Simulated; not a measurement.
Breaking the Ge1–H3 bond in GeH4Se (SMILES [GeH3][SeH]) (multiplicity 1 held, fragments rigid). Energies count from the point at 1.537 Å.
Geometry at that point (charge 0, multiplicity 1):
```tsv
atom	x (Å)	y (Å)	z (Å)
Ge	-1.0910	0.3986	0.1388
Se	1.1127	-0.4468	-0.1569
H	-1.3102	1.6431	-0.7359
H	-2.0123	-0.7439	-0.3094
H	-1.3395	0.7445	1.6154
H	1.7428	0.7929	0.3247
```

R- and RO- levels are restricted; in cc, def2 and unpolarised 6-31G sets they are followed outwards from rest. Active spaces are followed from a long bond inwards. Levels need not reach the same state.

Correlated levels freeze the cores. Filled d and f shells under p-block atoms count as core.

Run with an electronic-structure code (Gaussian orbitals). Each number belongs to the level named beside it.

R-PBE/cc-pVTZ gives 105.62 kcal/mol for the energy at R = 4.918 Å.

**Question.** Predict the shift from PBE, with its sign, for: R-r2SCAN/cc-pVTZ, R-B3LYP/cc-pVTZ, R-wB97X-V/cc-pVTZ, R-MP2/cc-pVTZ, R-CCSD(T)/cc-pVTZ, SC-NEVPT2 on CASSCF(2,2)/cc-pVTZ, FIC-MRCISD+Q on CASSCF(2,2)/cc-pVTZ.

**Answer.** R-r2SCAN/cc-pVTZ 9.31; R-B3LYP/cc-pVTZ 11.21; R-wB97X-V/cc-pVTZ 43.67; R-MP2/cc-pVTZ 9.54; R-CCSD(T)/cc-pVTZ -32.56; SC-NEVPT2 on CASSCF(2,2)/cc-pVTZ -23.76; FIC-MRCISD+Q on CASSCF(2,2)/cc-pVTZ -20.18 kcal/mol. 4 of 7 lie above PBE; the widest gap is to R-wB97X-V/cc-pVTZ. Restricted CCSD(T) breaks down on a bond stretched this far: its value, below both multireference levels, is a failure of the method and not the bond's true energy.

Doubts at one or more of the structures used: a restricted determinant that unrestricted orbitals would lower (R-PBE/cc-pVTZ, R-r2SCAN/cc-pVTZ, R-B3LYP/cc-pVTZ, R-wB97X-V/cc-pVTZ, R-MP2/cc-pVTZ, R-CCSD(T)/cc-pVTZ); other coupled-cluster roots lie near (R-CCSD(T)/cc-pVTZ); T1 above 0.05 (R-CCSD(T)/cc-pVTZ).

The program is an electronic-structure code.
